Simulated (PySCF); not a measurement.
Someone meant to run PBE0/6-31G, IEF-PCM(water) (PySCF) on H$_{2}$BClS$_{2}$ (SMILES SB(S)Cl), singlet, at a GFN2-xTB geometry.

Input for PySCF:
```python
from pyscf import gto, scf, dft, solvent

mol = gto.M(
    atom='''
B    -0.031512   -0.015353    0.001122
Cl   -1.579891   -0.769739    0.056263
S     0.097863    1.590098   -0.819757
H     1.400304    1.805869   -0.644508
S     1.358197   -0.880691    0.767905
H     2.318436    0.005939    0.512077
''',
    basis='6-31g',
    charge=0,
    spin=0,
    verbose=4,
)

mf = dft.RKS(mol)
mf.xc = 'pbe0'
mf.PCM()
mf.kernel()
```

Output, abridged:

```
PySCF version 2.14.0

[INPUT] verbose = 4
[INPUT] num. atoms = 6
[INPUT] num. electrons = 56
[INPUT] charge = 0
[INPUT] spin (= nelec alpha-beta = 2S) = 0
[INPUT] symmetry False subgroup None
[INPUT] Mole.unit = angstrom
[INPUT] Symbol           X                Y                Z      unit          X                Y                Z       unit  Magmom
[INPUT]  1 B     -0.031512000000  -0.015353000000   0.001122000000 AA   -0.059549049637  -0.029012965190   0.002120272712 Bohr   0.0
[INPUT]  2 Cl    -1.579891000000  -0.769739000000   0.056263000000 AA   -2.985561296665  -1.454595897397   0.106321660946 Bohr   0.0
[INPUT]  3 S      0.097863000000   1.590098000000  -0.819757000000 AA    0.184934267728   3.004849731219  -1.549116218695 Bohr   0.0
[INPUT]  4 H      1.400304000000   1.805869000000  -0.644508000000 AA    2.646191051133   3.412597826842  -1.217943605091 Bohr   0.0
[INPUT]  5 S      1.358197000000  -0.880691000000   0.767905000000 AA    2.566620353206  -1.664264790369   1.451130139684 Bohr   0.0
[INPUT]  6 H      2.318436000000   0.005939000000   0.512077000000 AA    4.381209077332   0.011223083454   0.967685284689 Bohr   0.0

nuclear repulsion = 235.705987661695
number of shells = 30
number of NR pGTOs = 168
number of NR cGTOs = 52
basis = 6-31g
ecp = {}

******** <class 'pyscf.dft.rks.RKS'> ********
method = RKS
initial guess = minao
damping factor = 0
level_shift factor = 0
DIIS = <class 'pyscf.scf.diis.CDIIS'>
diis_start_cycle = 1
diis_space = 8
diis_damp = 0
SCF conv_tol = 1e-09
SCF conv_tol_grad = None
SCF max_cycles = 50
direct_scf = True
direct_scf_tol = 1e-13
XC library pyscf.dft.libxc version 7.1.2
    S. Lehtola, C. Steigemann, M. J. T. Oliveira, and M. A. L. Marques,  SoftwareX 7, 1–5 (2018)
XC functionals = pbe0
    C. Adamo and V. Barone,  J. Chem. Phys. 110, 6158 (1999)
    M. Ernzerhof and G. E. Scuseria,  J. Chem. Phys. 110, 5029 (1999)
radial grids:
    Treutler-Ahlrichs [JCP 102, 346 (1995); DOI:10.1063/1.469408] (M4) radial grids

becke partition: Becke, JCP 88, 2547 (1988); DOI:10.1063/1.454033
pruning grids: <function nwchem_prune>
grids dens level: 3
symmetrized grids: False
atomic radii adjust function: <function treutler_atomic_radii_adjust>
small_rho_cutoff = 0
Set gradient conv threshold to 3.16228e-05
Initial guess from minao.
tot grids = 90304
init E= -1282.64389948116
  HOMO = -0.2991410083379  LUMO = -0.054858904783011  gap/eV = 6.64725
cycle= 1 E= -1282.08098570419  delta_E= 0.563  |g|= 0.321  |ddm|= 2.78
  HOMO = -0.282966889401533  LUMO = -0.0620713303441888  gap/eV = 6.01087
cycle= 2 E= -1282.07576468955  delta_E= 0.00522  |g|= 0.381  |ddm|= 1.47
  HOMO = -0.29171842537563  LUMO = -0.033252759691951  gap/eV = 7.03321
cycle= 3 E= -1282.12269766981  delta_E= -0.0469  |g|= 0.0409  |ddm|= 0.695
  HOMO = -0.29446997781288  LUMO = -0.0411602065631863  gap/eV = 6.89291
cycle= 4 E= -1282.12334252184  delta_E= -0.000645  |g|= 0.0101  |ddm|= 0.101
  HOMO = -0.293192755399408  LUMO = -0.0385490092024513  gap/eV = 6.92921
cycle= 5 E= -1282.12338116293  delta_E= -3.86e-05  |g|= 0.00133  |ddm|= 0.0219
  HOMO = -0.293353241926209  LUMO = -0.0388355071045866  gap/eV = 6.92578
cycle= 6 E= -1282.12338172644  delta_E= -5.64e-07  |g|= 0.00047  |ddm|= 0.00329
  HOMO = -0.293428027009361  LUMO = -0.0388426035599134  gap/eV = 6.92762
cycle= 7 E= -1282.1233817976  delta_E= -7.12e-08  |g|= 8.5e-05  |ddm|= 0.00102
  HOMO = -0.293409319743099  LUMO = -0.0388384383880824  gap/eV = 6.92723
cycle= 8 E= -1282.12338180064  delta_E= -3.04e-09  |g|= 5.64e-06  |ddm|= 0.000228
  HOMO = -0.293409539048797  LUMO = -0.038838218754695  gap/eV = 6.92724
cycle= 9 E= -1282.12338180065  delta_E= -9.32e-12  |g|= 4.07e-07  |ddm|= 1.75e-05
  HOMO = -0.293409602902255  LUMO = -0.0388381600444256  gap/eV = 6.92724
Extra cycle  E= -1282.12338180065  delta_E= -9.09e-13  |g|= 3.18e-07  |ddm|= 1.49e-06
converged SCF energy = -1282.12338180065
```

**Question.** Find the mistake and give the fix.

**Answer.** mf.PCM() returns a new object, which wasn't kept. The run ends without an error, but with the wrong result: -1282.12338 Eh against -1282.13381 Eh for the correct input (6.54 kcal/mol). Mend: mf = mf.PCM().
```diff
 mf.xc = 'pbe0'
-mf.PCM()
+mf = mf.PCM()
+mf.with_solvent.method = 'IEF-PCM'
+mf.with_solvent.eps = 78.3553
 mf.kernel()
```
